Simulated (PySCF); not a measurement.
Dipole response of Cf⁶⁷⁺ (californium, charge +67)

[Ar] 3d10 4s2 4p1, 2P determinant. All numbers are calculated (PySCF 2.14, the non-relativistic Hamiltonian (point nucleus), in an even-tempered Gaussian basis (17 s from 11 bohr⁻², ratio 2.5; 11 p from 14 bohr⁻², ratio 2.5; 7 d from 26 bohr⁻², ratio 2.5; 4 f from 67 bohr⁻², ratio 2.7; 4 g from 100 bohr⁻², ratio 2.7)). Coupled (time-dependent) response in atomic units; α is the mean over directions.

```json
{"method": "UHF", "mean α (bohr³)": "0.01912", "α xx, yy, zz": "0.02161, 0.01412, 0.02161", "C₆ (like pair)": "0.001695", "S(−4)": "0.0006700"}
{"method": "PBE0", "mean α (bohr³)": "0.01826", "α xx, yy, zz": "0.02069, 0.01341, 0.02069", "C₆ (like pair)": "0.001582", "S(−4)": "0.0006202"}
```

S(−4) is the Cauchy moment in α(ω) = α(0) + S(−4) ω² + …

Spin-orbit coupling is absent.

α(iu) at UHF:

```tsv
u (hartree)	α(iu) (bohr³)
0	0.01912
0.600	0.01888
1.20	0.01820
2.40	0.01599
3.60	0.01340
4.80	0.01105
6.00	0.009131
9.00	0.005951
12.0	0.004202
18.0	0.002531
30.0	0.001431
```

A single London oscillator, α(iu) = α/(1 + u²/ω²), gives C₆ = (3/4) ω α². Matching the computed C₆ needs ω = 4 × 0.001695 / (3 × 0.01912²) = 6.18 hartree.

For an ion, C₆ is the dispersion term alone; charge-induced terms of lower order in 1/R come first.

The components differ because the open shell of this determinant is not spherical; for a pure term their mean is the scalar polarisability.

A non-relativistic calculation at this Z misses sizeable relativistic shifts. Spin-orbit coupling, absent here, splits the open shell strongly.
